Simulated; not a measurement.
Reactions of C2H3FOSi (`C#C[SiH](O)F`).

Program: an electronic-structure code. Geometries: PBE0-D4/def2-TZVP. ΔE: electronic, gas phase. CBS: MP2 limit from def2 TZ/QZ plus the TZ coupled-cluster correction, frozen cores. This one scheme is used for every species. DFT in def2-TZVPP. def2 core potentials past Kr. For Se, Sn outer-core shells are correlated without core-valence functions, which leaves a few kJ/mol of doubt a bond. Scalar relativity is left out up to krypton. Each species was taken in one conformer, which may not be the lowest. Close contacts that the SMILES don't draw, and that count in the energies: S···Al 2.50 Å in `[CH3][AlH][CH2]S`.

```csv
reaction,ωB97X-V (kJ/mol),CCSD/CBS(def2) (kJ/mol),CCSD(T)/CBS(def2) (kJ/mol)
`C#C[SiH](O)F` + `CNCN` → `C#CN(C)CN` + `O[SiH2]F`,70,83,82
`C#C[SiH](O)F` + H₂Se → `O[SiH](F)[SeH]` + `C#C`,-24,-24,-25
`C#C[SiH](O)F` + `[CH3][SnH2][SiH2]Cl` → `O[SiH](F)[SiH2]Cl` + `C#[C][SnH2][CH3]`,55,62,61
`C#C[SiH](O)F` + `CF` → `C#C[SiH](F)CF` + H₂O,132,134,132
`C#C[SiH](O)F` + `[CH3][AlH][CH2]S` → `C#C[SiH](O)[AlH][CH3]` + `FCS`,255,270,271
`C#C[SiH](O)F` + `[CH3][AlH2]` → `C#C[SiH](O)[AlH][CH3]` + H–F,164,164,160
```

Largest T1 diagnostic: 0.013, for `C#C`.

Wall-clock times of runs on species here (2 to 14 atoms): PBE0-D4/def2-TZVPP single point (18 runs), 0.15 to 5 s each; PBE0-D4/def2-TZVP vibrational analysis (15 runs), 0.8 s to 3.6 min each. They ran on 2 to 4 threads of various AMD EPYC, Arm Neoverse and Intel Xeon processors (where recorded). Some hosts were shared, and the program was a development build.
